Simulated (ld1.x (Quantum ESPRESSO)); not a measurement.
Building the PAW potential for S (Z = 16) (LDA (PZ), non-relativistic).

Input for ld1.x (Quantum ESPRESSO) 7.5:

```
&input
   title='S', zed=16., rel=0, dft='PZ', iswitch=3,
   config='[Ne] 3s1.5 3p4.5',
   nld=2, rlderiv=1.15, eminld=-3.0, emaxld=5.0, deld=0.02
 /
 &inputp
   pseudotype=3, lpaw=.true., tm=.true., lloc=-1, rcloc=0.90,
   nlcc=.true., new_core_ps=.true.,
   which_augfun='BG', rmatch_augfun=0.45,
   file_pseudopw='S.UPF', file_wfcaegen='ae.wfc', file_wfcncgen='nc.wfc', file_beta='beta', file_chi='chi', file_wfcusgen='us.wfc'
 /
4
3S  1  0   1.50   0.00  1.00  1.05  0.0
3S  1  0   0.00  -0.70  1.00  1.05  0.0
3P  2  1   4.50   0.00  0.50  0.60  0.0
3P  2  1   0.00   2.80  0.50  0.60  0.0
 &test
   configts(1)='3s1.5 3p4.5'
 /
```

Command:

```bash
ld1.x < S.in > S.out
```

Output (shortened: banner, matrices, multipoles, cross overlaps and the repeated all-electron block are left out):

```
[... start of the log left out ...]
     [... 1 repeated lines left out ...]
     WARNING: using Bloechl style augmentation functions is not a good idea, as analytical overlap are not implemented in pwscf: use BESSEL or GAUSS instead.
     [... 1 repeated lines left out ...]
     WARNING: using Bloechl style augmentation functions is not a good idea, as analytical overlap are not implemented in pwscf: use BESSEL or GAUSS instead.
     [... 1 repeated lines left out ...]
     WARNING: using Bloechl style augmentation functions is not a good idea, as analytical overlap are not implemented in pwscf: use BESSEL or GAUSS instead.
     [... 1 repeated lines left out ...]
     WARNING: using Bloechl style augmentation functions is not a good idea, as analytical overlap are not implemented in pwscf: use BESSEL or GAUSS instead.
     [... 1 repeated lines left out ...]
     WARNING: using Bloechl style augmentation functions is not a good idea, as analytical overlap are not implemented in pwscf: use BESSEL or GAUSS instead.
     [... 1 repeated lines left out ...]
     WARNING: using Bloechl style augmentation functions is not a good idea, as analytical overlap are not implemented in pwscf: use BESSEL or GAUSS instead.
     [... 1 repeated lines left out ...]
     WARNING: using Bloechl style augmentation functions is not a good idea, as analytical overlap are not implemented in pwscf: use BESSEL or GAUSS instead.
     [... 1 repeated lines left out ...]
     WARNING: using Bloechl style augmentation functions is not a good idea, as analytical overlap are not implemented in pwscf: use BESSEL or GAUSS instead.
     [... 1 repeated lines left out ...]
     WARNING: using Bloechl style augmentation functions is not a good idea, as analytical overlap are not implemented in pwscf: use BESSEL or GAUSS instead.
     [... 1 repeated lines left out ...]
     WARNING: using Bloechl style augmentation functions is not a good idea, as analytical overlap are not implemented in pwscf: use BESSEL or GAUSS instead.
     [... 1 repeated lines left out ...]
     WARNING: using Bloechl style augmentation functions is not a good idea, as analytical overlap are not implemented in pwscf: use BESSEL or GAUSS instead.
     [... 1 repeated lines left out ...]
     WARNING: using Bloechl style augmentation functions is not a good idea, as analytical overlap are not implemented in pwscf: use BESSEL or GAUSS instead.
     [... 1 repeated lines left out ...]
     WARNING: using Bloechl style augmentation functions is not a good idea, as analytical overlap are not implemented in pwscf: use BESSEL or GAUSS instead.
     [... 1 repeated lines left out ...]
     WARNING: using Bloechl style augmentation functions is not a good idea, as analytical overlap are not implemented in pwscf: use BESSEL or GAUSS instead.
     Gaussians generated with zeta:   139.371142

 %%%%%%%%%%%%%%%%%%%%%%%%%%%%%%%%%%%%%%%%%%%%%%%%%%%%%%%%%%%%%%%%%%%%%%%%%%%%%%
     Error in routine new_paw_hamiltonian (1):
     negative rho
 %%%%%%%%%%%%%%%%%%%%%%%%%%%%%%%%%%%%%%%%%%%%%%%%%%%%%%%%%%%%%%%%%%%%%%%%%%%%%%

     stopping ...
```

The run stopped because the spherical valence density built from the smooth waves and the augmentation charge turned negative at some radius.

The run took about 0.29 s on one core of a shared server CPU.
